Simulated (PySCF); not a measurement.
Several molecules and their computed UV-vis stick spectra, shuffled. Level of theory: TDDFT CAM-B3LYP/def2-SVPD, vertical, gas phase, core orbitals frozen in the response (PySCF). Geometries: GFN2-xTB; one conformer of each isolated species. Triplets are in the Tamm–Dancoff approximation.

A. `C1(C=C[SiH2]C=C1)=CF`
B. `C1=CC(F)=C[Si@@H]1C=C`
C. `C=CC[C@@H](C)C(=O)Cl`
D. `C[SiH](C)Cl`
E. `C#C/C=C(F)/C=C\[SiH3]`

Lowest singlet levels (six at most, fewer where fewer were computed) with oscillator strengths:

1. 153 nm (f 0.005); 152 nm (f 0.020); 151 nm (f 0.102); 147 nm (f 0.038); 142 nm (f 0.035); 142 nm (f 0.041); T1 7.73 eV
2. 242 nm (f 0.001); 202 nm (f 0.007); 185 nm (f 0.002); 172 nm (f 0.008); 168 nm (f 0.319); 166 nm (f 0.077); T1 4.44 eV
3. 239 nm (f 0.493); 225 nm (f 0.134); 212 nm (f 0.029); 211 nm (f 0.000); 197 nm (f 0.000); 187 nm (f 0.001); T1 2.82 eV
4. 279 nm (f 0.044); 220 nm (f 0.013); 210 nm (f 0.014); 191 nm (f 0.052); 187 nm (f 0.004); 185 nm (f 0.015); T1 2.73 eV
5. 266 nm (f 0.813); 240 nm (f 0.000); 210 nm (f 0.000); 201 nm (f 0.001); 194 nm (f 0.111); 192 nm (f 0.002); T1 2.56 eV

Question: Which spectrum belongs to which structure?

Answer: 1 = D, 2 = C, 3 = A, 4 = B, 5 = E.
- A: S1 at 5.19 eV, HOMO→LUMO (86%), HOMO→LUMO+1 (11%); Löwdin shares by element: HOMO carbon 61% or more (atoms not listed hold the other 39%); LUMO carbon 61% or more (atoms not listed hold the other 39%); HOMO -7.83 and LUMO -0.42 eV; point group Cs, 2 of its 6 listed states under f = 0.0005.
- B: S1 at 4.44 eV, HOMO→LUMO (98%); Löwdin shares by element: HOMO carbon 84% or more (atoms not listed hold the other 16%); LUMO carbon 69% or more (atoms not listed hold the other 31%); HOMO -8.10 and LUMO -0.49 eV.
- C: S1 at 5.13 eV, HOMO-1→LUMO (90%); S1 has the pattern of n→π* at C=O; HOMO -8.98 and LUMO 0.09 eV.
- D: S1 at 8.09 eV, HOMO→LUMO+1 (89%); Löwdin shares by element: HOMO chlorine 42%, carbon 33%, silicon 14%; LUMO silicon 28%, carbon 27%, chlorine 8% (atoms not listed hold the other 37%); HOMO -9.89 and LUMO 1.17 eV; point group Cs.
- E: S1 at 4.67 eV, HOMO→LUMO (96%); Löwdin shares by element: HOMO carbon 64% or more (atoms not listed hold the other 36%); LUMO carbon 64% or more (atoms not listed hold the other 36%); HOMO -7.92 and LUMO -1.00 eV; point group Cs, 2 of its 6 listed states under f = 0.0005.
A and C have S1 within 0.07 eV of each other; their strongest listed levels stand at 5.19 eV (f 0.493) and 7.38 eV (f 0.319).

Cost: 5 timed runs behind this (TDDFT CAM-B3LYP/def2-SVPD; inputs of 11 to 17 atoms) took 24 s to 3.3 min of wall time each (median 87 s), on one thread of Arm Neoverse N1 or Arm Neoverse V1 (where recorded). Some hosts were shared with other jobs, which can slow a run.
